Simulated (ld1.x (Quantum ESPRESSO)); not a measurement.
PBE ultrasoft dataset for Pa, scalar-relativistic all-electron reference.

Input for ld1.x (Quantum ESPRESSO) 7.5:

```
&input
   title='Pa', zed=91., rel=1, dft='PBE', iswitch=3,
   config='[Rn] 5f2 6d1 7s0 7p0',
   nld=4, rlderiv=3.60, eminld=-6.0, emaxld=5.0, deld=0.02
 /
 &inputp
   pseudotype=3, tm=.true., lloc=-1, rcloc=1.25,
   nlcc=.true., rcore=0.90,
   which_augfun='PSQ', rmatch_augfun_nc=.true.,
   file_pseudopw='Pa.UPF', file_wfcaegen='ae.wfc', file_wfcncgen='nc.wfc', file_beta='beta', file_chi='chi', file_wfcusgen='us.wfc'
 /
8
6S  1  0   2.00   0.00  2.20  2.35  0.0
7S  2  0   0.00   0.00  2.20  2.35  0.0
6P  2  1   6.00   0.00  2.55  3.30  0.0
7P  3  1   0.00   0.00  2.55  3.30  0.0
6D  3  2   1.00   0.00  0.90  1.15  0.0
6D  3  2   0.00   0.10  0.90  1.15  0.0
5F  4  3   2.00   0.00  1.05  1.40  0.0
5F  4  3   0.00   0.65  1.05  1.40  0.0
 &test
   configts(1)='5f2 6s2 6p6 6d1 7s0 7p0'
 /
```

Command:

```bash
ld1.x < Pa.in > Pa.out
```

The program printed (shortened: banner, matrices, multipoles, cross overlaps and the repeated all-electron block are left out):

```
[... start of the log left out ...]

      Generating local potential from pseudized AE potential:
      Matching radius rcloc =   1.2500

      Local pseudo, rcloc= 1.239 Estimated cut-off energy=    15.94 Ry

      Computing core charge for nlcc:

       r > 0.91 : true rho core
       r < 0.91 : rho core = a sin(br)/r    a=  45.00  b=   2.76

      Integrated core pseudo-charge :  22.07
      Wfc-us  6S rcutus= 2.373  Estimated cut-off energy=     9.89 Ry
      Wfc-us  7S rcutus= 2.373  Estimated cut-off energy=    19.88 Ry
      Wfc-us  6P rcutus= 3.284  Estimated cut-off energy=     8.21 Ry
      Wfc-us  7P rcutus= 3.284  Estimated cut-off energy=    15.43 Ry
      Wfc-us  6D rcutus= 1.149  Estimated cut-off energy=   136.30 Ry
      Wfc-us  6D rcutus= 1.149  Estimated cut-off energy=   142.80 Ry
      Wfc-us  5F rcutus= 1.404  Estimated cut-off energy=    78.60 Ry
      Wfc-us  5F rcutus= 1.404  Estimated cut-off energy=    85.35 Ry

     Q pseudized with Bessel functions
     Expected ecutrho=     577.8655 due to l1=  2   l2=  3

       Warning: n=3, l=2 expected 0 nodes, found 1
       Setting wfc to zero for this iteration
       (This warning will only be printed once per wavefunction)

       Zero norm: self consistency problem; state:  4 (l=  2, j=0.0)

 %%%%%%%%%%%%%%%%%%%%%%%%%%%%%%%%%%%%%%%%%%%%%%%%%%%%%%%%%%%%%%%%%%%%%%%%%%%%%%
     Error in routine chargeps (1):
     negative rho
 %%%%%%%%%%%%%%%%%%%%%%%%%%%%%%%%%%%%%%%%%%%%%%%%%%%%%%%%%%%%%%%%%%%%%%%%%%%%%%

     stopping ...
```

The run stopped because the pseudo-density turned negative during the self-consistent test, most likely because a state had been found with a wrong node count and its wave set to zero before.

The run took about 1.1 s on one core of a shared server CPU.
